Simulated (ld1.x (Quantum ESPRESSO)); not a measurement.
**Pseudopotential generation for Pm: RRKJ, PBEsol, scalar-relativistic.**

ld1.x (Quantum ESPRESSO) 7.5 was run on this input:

```
&input
   title='Pm', zed=61., rel=1, dft='PBESOL', iswitch=3,
   config='[Xe] 4f5 5d0 6s1.5 6p0',
   nld=4, rlderiv=3.50, eminld=-4.0, emaxld=5.0, deld=0.02
 /
 &inputp
   pseudotype=2, tm=.false., rho0=0.02, lloc=0,
   nlcc=.false.,
   file_pseudopw='Pm.UPF', file_wfcaegen='ae.wfc', file_wfcncgen='nc.wfc', file_beta='beta', file_chi='chi'
 /
4
5P  2  1   6.00   0.00  2.15  2.15  0.0
5D  3  2   0.00   0.00  2.90  2.90  0.0
4F  4  3   5.00   0.00  1.20  1.20  0.0
6S  1  0   1.50   0.00  3.20  3.20  0.0
 &test
   configts(1)='4f5 5p6 5d0 6s1.5 6p0'
 /
```

Command:

```bash
ld1.x < Pm.in > Pm.out
```

Resulting log (shortened: banner, matrices, multipoles, cross overlaps and the repeated all-electron block are left out):

```
Program LD1 v.7.5
     --------------------------- All-electron run ----------------------------

     Pm
     scalar relativistic calculation

     atomic number is 61.00
     dft =PBESOL   lsd =0 sic =0 latt =0  beta=0.20 tr2=1.0E-14
     Exchange-correlation= PBESOL
                           (   1   4  10   8   0   0   0)
     mesh =1259 r(mesh) = 100.89962 a.u. xmin = -7.00 dx = 0.01250
     1 Ry =  13.60569312 eV, c = 137.03599908

     n l     nl                  e(Ry)          e(Ha)          e(eV)
     1 0     1S 1( 2.00)     -3308.0095     -1654.0048    -45007.7622
     2 0     2S 1( 2.00)      -538.0384      -269.0192     -7320.3848
     2 1     2P 1( 6.00)      -480.5560      -240.2780     -6538.2979
     3 0     3S 1( 2.00)      -117.4748       -58.7374     -1598.3263
     3 1     3P 1( 6.00)       -99.4285       -49.7142     -1352.7935
     4 0     4S 1( 2.00)       -23.5084       -11.7542      -319.8480
     4 1     4P 1( 6.00)       -17.5862        -8.7931      -239.2726
     3 2     3D 1(10.00)       -74.6854       -37.3427     -1016.1462
     5 0     5S 1( 2.00)        -3.2927        -1.6464       -44.7997
     5 1     5P 1( 6.00)        -1.8800        -0.9400       -25.5787
     4 2     4D 1(10.00)        -9.2248        -4.6124      -125.5102
     4 3     4F 1( 5.00)        -0.3715        -0.1858        -5.0550
     5 2     5D 1( 0.00)        -0.3257        -0.1628        -4.4313
     6 0     6S 1( 1.50)        -0.4317        -0.2158        -5.8729
     6 1     6P 1( 0.00)        -0.2319        -0.1160        -3.1556

     final scf error:  7.2E-16 reached in  30 iterations

     Etot =  -20033.770086 Ry,  -10016.885043 Ha, -272573.327892 eV

     Ekin =   21367.855465 Ry,   10683.927733 Ha,  290724.484158 eV
     Encl =  -48708.656459 Ry,  -24354.328229 Ha, -662715.032212 eV
     Eh   =    7756.922226 Ry,    3878.461113 Ha,  105538.303383 eV
     Exc  =    -449.891319 Ry,    -224.945659 Ha,   -6121.083221 eV

     normalization and overlap integrals

     s(1S/1S) =  1.000000  <r> =   0.0232  <r2> =    0.0007  r(max) =   0.0148
     s(2S/2S) =  1.000000  <r> =   0.0990  <r2> =    0.0116  r(max) =   0.0843
     s(2P/2P) =  1.000000  <r> =   0.0871  <r2> =    0.0093  r(max) =   0.0673
     s(3S/3S) =  1.000000  <r> =   0.2606  <r2> =    0.0776  r(max) =   0.2379
     s(3P/3P) =  1.000000  <r> =   0.2589  <r2> =    0.0777  r(max) =   0.2350
     s(4S/4S) =  1.000000  <r> =   0.5930  <r2> =    0.3969  r(max) =   0.5497
     s(4P/4P) =  1.000000  <r> =   0.6280  <r2> =    0.4485  r(max) =   0.5779
     s(3D/3D) =  1.000000  <r> =   0.2363  <r2> =    0.0657  r(max) =   0.1924
     s(5S/5S) =  1.000000  <r> =   1.4398  <r2> =    2.3332  r(max) =   1.2861
     s(5P/5P) =  1.000000  <r> =   1.6919  <r2> =    3.2558  r(max) =   1.4574
     s(4D/4D) =  1.000000  <r> =   0.6885  <r2> =    0.5503  r(max) =   0.6000
     s(4F/4F) =  1.000000  <r> =   1.0598  <r2> =    1.5771  r(max) =   0.6387
     s(5D/5D) =  1.000000  <r> =   3.0345  <r2> =   11.1887  r(max) =   2.1741
     s(6S/6S) =  1.000000  <r> =   4.1349  <r2> =   19.2673  r(max) =   3.5845
     s(6P/6P) =  1.000000  <r> =   5.4020  <r2> =   33.0111  r(max) =   4.6605

     ------------------------ End of All-electron run ------------------------

     --------------------- Generating NC pseudopotential ---------------------

      Generating local pot.: lloc=0, matching radius rcloc =   3.2000

      Wfc   5P  rcut= 2.147  Estimated cut-off energy=       39.20 Ry
      This function has    0 nodes for 0 < r <    2.147

      Wfc   5D  rcut= 2.898  Estimated cut-off energy=       27.64 Ry
      This function has    0 nodes for 0 < r <    2.898

      Wfc   4F  rcut= 1.208  Estimated cut-off energy=      202.36 Ry
      This function has    0 nodes for 0 < r <    1.208

     ------------------- End of pseudopotential generation -------------------

     Computing logarithmic derivative in   3.51801
     Message from routine compute phi:
     negative determinant

      ld=  -0.190877 f2ae  0.088838 faenor  0.598555
     Message from routine run_pseudo:
     Warning: convergence not achieved
     Computing logarithmic derivative in   3.51801
     Computing the partial wave expansion
       no projector for channel:   0
     R is outside the sphere for l=    1 j= 0.00
     R is outside the sphere for l=    2 j= 0.00
     R is outside the sphere for l=    3 j= 0.00

     ---------------------- Testing the pseudopotential ----------------------

     Pm
     scalar relativistic calculation

     atomic number is 61.00   valence charge is 13.00
     dft =PBESOL   lsd =0 sic =0 latt =0  beta=0.20 tr2=1.0E-14
     mesh =1259 r(mesh) = 100.89962 xmin = -7.00 dx = 0.01250

     n l     nl             e AE (Ry)        e PS (Ry)    De AE-PS (Ry)
     4 3     4F   1( 5.00)       -0.37154       -0.37154        0.00000
     2 1     5P   1( 6.00)       -1.88000       -1.88000       -0.00000
     3 2     5D   1( 0.00)       -0.32569       -0.32569        0.00000
     1 0     6S   1( 1.50)       -0.43165       -0.43165        0.00000
     3 1     6P   1( 0.00)       -0.23193       -0.20528       -0.02666  !

     eps = 7.3E-11  iter =201

     Etot =  -20033.770086 Ry,  -10016.885043 Ha, -272573.327892 eV
     Etotps =   -96.597114 Ry,     -48.298557 Ha,   -1314.270686 eV

     Ekin =     122.746648 Ry,      61.373324 Ha,    1670.053228 eV
     Encl =    -152.468855 Ry,     -76.234427 Ha,   -2074.444447 eV
     Ehrt =      86.673969 Ry,      43.336984 Ha,    1179.259418 eV
     Ecxc =     -12.633889 Ry,      -6.316944 Ha,    -171.892814 eV
     Epseu=    -140.914987 Ry,     -70.457494 Ha,   -1917.246071 eV

     ---------------------- End of pseudopotential test ----------------------
```

Generation and configuration tests took about 4.2 s on one core of a shared server CPU.

Transferability test of the new file with ld1.x, input:

```
&input
   title='Pm', zed=61., rel=1, dft='PBESOL', iswitch=2,
   config='[Xe] 4f5 5d0 6s1.5 6p0'
 /
 &test
   file_pseudo='Pm.UPF', nconf=8,
   configts(1)='4f5 5p6 5d0 6s1.5 6p0',
   configts(2)='4f5 5p6 5d0 6s2 6p0',
   configts(3)='4f5 5p6 5d0 6s1 6p0',
   configts(4)='4f5 5p6 5d0 6s0 6p0',
   configts(5)='4f4 5p6 5d0 6s2 6p0',
   configts(6)='4f3 5p6 5d0 6s0 6p0',
   configts(7)='4f4 5p6 5d1 6s1 6p0',
   configts(8)='4f6 5p6 5d0 6s0 6p0'
 /
```

```bash
ld1.x < Pm.test.in > Pm.test.out
```

Pseudopotential blocks of its output, shortened (energy terms left out; the distinct warnings before each block abridged to one line each):

```
     Warning: convergence not achieved
     Warning: n=4, l=3 expected 0 nodes, found 1
     ---------------------- Testing the pseudopotential ----------------------

     n l     nl             e AE (Ry)        e PS (Ry)    De AE-PS (Ry)
     4 3     4F   1( 5.00)       -0.37154       -0.37154        0.00000
     2 1     5P   1( 6.00)       -1.88000       -1.88000       -0.00000
     3 2     5D   1( 0.00)       -0.32569       -0.32569        0.00000
     1 0     6S   1( 1.50)       -0.43165       -0.43165        0.00000
     3 1     6P   1( 0.00)       -0.23193       -0.20528       -0.02666  !

     eps = 1.6E-11  iter =201

     Etot =  -20033.770086 Ry,  -10016.885043 Ha, -272573.327891 eV
     Etotps =   -96.597114 Ry,     -48.298557 Ha,   -1314.270686 eV

     ---------------------- End of pseudopotential test ----------------------

          Warning: convergence not achieved
     Warning: n=2, l=1 expected 0 nodes, found 1
     Warning: n=3, l=1 expected 1 nodes, found 3
     Warning: n=3, l=2 expected 0 nodes, found 2
     ---------------------- Testing the pseudopotential ----------------------

     n l     nl             e AE (Ry)        e PS (Ry)    De AE-PS (Ry)
     4 3     4F   1( 5.00)       -0.16088       -0.01448       -0.14640  !
     2 1     5P   1( 6.00)       -1.66715       -0.50234       -1.16481  !
     3 2     5D   1( 0.00)       -0.13369       -0.13369        0.00000
     1 0     6S   1( 2.00)       -0.26167       -0.00000       -0.26167  !
     3 1     6P   1( 0.00)       -0.08849       -0.08849        0.00000

     eps = 2.2E-01  iter =201

     Etot =  -20033.942866 Ry,  -10016.971433 Ha, -272575.678672 eV
     Etotps =    -7.209408 Ry,      -3.604704 Ha,     -98.088994 eV
     dEtot_ae =      -0.172779 Ry
     dEtot_ps =      89.387706 Ry,   Delta E=     -89.560485 Ry

     ---------------------- End of pseudopotential test ----------------------

          Warning: convergence not achieved
     ---------------------- Testing the pseudopotential ----------------------

     n l     nl             e AE (Ry)        e PS (Ry)    De AE-PS (Ry)
     4 3     4F   1( 5.00)       -0.60282       -0.59877       -0.00405
     2 1     5P   1( 6.00)       -2.11321       -2.11126       -0.00195
     3 2     5D   1( 0.00)       -0.53494       -0.53419       -0.00074
     1 0     6S   1( 1.00)       -0.61061       -0.61050       -0.00011
     3 1     6P   1( 0.00)       -0.38535       -0.34943       -0.03592  !

     eps = 5.6E-11  iter =201

     Etot =  -20033.509903 Ry,  -10016.754951 Ha, -272569.787911 eV
     Etotps =   -96.336852 Ry,     -48.168426 Ha,   -1310.729649 eV
     dEtot_ae =       0.260184 Ry
     dEtot_ps =       0.260261 Ry,   Delta E=      -0.000078 Ry

     ---------------------- End of pseudopotential test ----------------------

          ---------------------- Testing the pseudopotential ----------------------

     n l     nl             e AE (Ry)        e PS (Ry)    De AE-PS (Ry)
     4 3     4F   1( 5.00)       -1.11842       -1.10580       -0.01261  !
     2 1     5P   1( 6.00)       -2.63052       -2.62551       -0.00501  !
     3 2     5D   1( 0.00)       -0.99548       -0.99280       -0.00268
     1 0     6S   1( 0.00)       -0.98657       -0.98666        0.00009
     3 1     6P   1( 0.00)       -0.70339       -0.64080       -0.06259  !

     eps = 5.7E-15  iter = 12

     Etot =  -20032.713119 Ry,  -10016.356560 Ha, -272558.947124 eV
     Etotps =   -95.540073 Ry,     -47.770036 Ha,   -1299.888908 eV
     dEtot_ae =       1.056967 Ry
     dEtot_ps =       1.057041 Ry,   Delta E=      -0.000074 Ry

     ---------------------- End of pseudopotential test ----------------------

          Warning: convergence not achieved
     ---------------------- Testing the pseudopotential ----------------------

     n l     nl             e AE (Ry)        e PS (Ry)    De AE-PS (Ry)
     4 3     4F   1( 4.00)       -1.17475       -1.29511        0.12036  !
     2 1     5P   1( 6.00)       -2.47047       -2.51996        0.04950  !
     3 2     5D   1( 0.00)       -0.74022       -0.74832        0.00810  !
     1 0     6S   1( 2.00)       -0.72467       -0.71638       -0.00829  !
     3 1     6P   1( 0.00)       -0.46064       -0.40349       -0.05715  !

     eps = 1.0E-10  iter =201

     Etot =  -20033.298064 Ry,  -10016.649032 Ha, -272566.905707 eV
     Etotps =   -96.063390 Ry,     -48.031695 Ha,   -1307.009001 eV
     dEtot_ae =       0.472022 Ry
     dEtot_ps =       0.533724 Ry,   Delta E=      -0.061702 Ry

     ---------------------- End of pseudopotential test ----------------------

          ---------------------- Testing the pseudopotential ----------------------

     n l     nl             e AE (Ry)        e PS (Ry)    De AE-PS (Ry)
     4 3     4F   1( 3.00)       -3.74272       -3.93342        0.19070  !
     2 1     5P   1( 6.00)       -4.68821       -4.78608        0.09787  !
     3 2     5D   1( 0.00)       -2.68218       -2.68498        0.00280
     1 0     6S   1( 0.00)       -2.24589       -2.29657        0.05067  !
     3 1     6P   1( 0.00)       -1.80471       -1.59226       -0.21245  !

     eps = 6.1E-15  iter = 11

     Etot =  -20027.980369 Ry,  -10013.990185 Ha, -272494.554777 eV
     Etotps =   -90.603650 Ry,     -45.301825 Ha,   -1232.725464 eV
     dEtot_ae =       5.789717 Ry
     dEtot_ps =       5.993463 Ry,   Delta E=      -0.203746 Ry

     ---------------------- End of pseudopotential test ----------------------

          Warning: convergence not achieved
     ---------------------- Testing the pseudopotential ----------------------

     n l     nl             e AE (Ry)        e PS (Ry)    De AE-PS (Ry)
     4 3     4F   1( 4.00)       -1.00460       -1.11130        0.10670  !
     2 1     5P   1( 6.00)       -2.31481       -2.35944        0.04463  !
     3 2     5D   1( 1.00)       -0.63015       -0.63897        0.00882  !
     1 0     6S   1( 1.00)       -0.65512       -0.64853       -0.00659  !
     3 1     6P   1( 0.00)       -0.41025       -0.36435       -0.04590  !

     eps = 7.8E-11  iter =201

     Etot =  -20033.292810 Ry,  -10016.646405 Ha, -272566.834211 eV
     Etotps =   -96.074150 Ry,     -48.037075 Ha,   -1307.155407 eV
     dEtot_ae =       0.477277 Ry
     dEtot_ps =       0.522963 Ry,   Delta E=      -0.045687 Ry

     ---------------------- End of pseudopotential test ----------------------

          BEWARE! Errors in PS-KS equations
     Warning: n=1, l=0 expected 0 nodes, found 2
     ---------------------- Testing the pseudopotential ----------------------

     n l     nl             e AE (Ry)        e PS (Ry)    De AE-PS (Ry)
     4 3     4F   1( 6.00)       -0.22725       -0.00068       -0.22658  !
     2 1     5P   1( 6.00)       -1.84767       -0.02711       -1.82056  !
     3 2     5D   1( 0.00)       -0.38416       -0.38416        0.00000
     1 0     6S   1( 0.00)       -0.51002       -0.51002        0.00000
     3 1     6P   1( 0.00)       -0.31481       -0.31481        0.00000

     eps = 9.3E-15  iter = 20

     Etot =  -20033.348257 Ry,  -10016.674128 Ha, -272567.588609 eV
     Etotps =    -0.166726 Ry,      -0.083363 Ha,      -2.268425 eV
     dEtot_ae =       0.421829 Ry
     dEtot_ps =      96.430388 Ry,   Delta E=     -96.008558 Ry

     ---------------------- End of pseudopotential test ----------------------
```
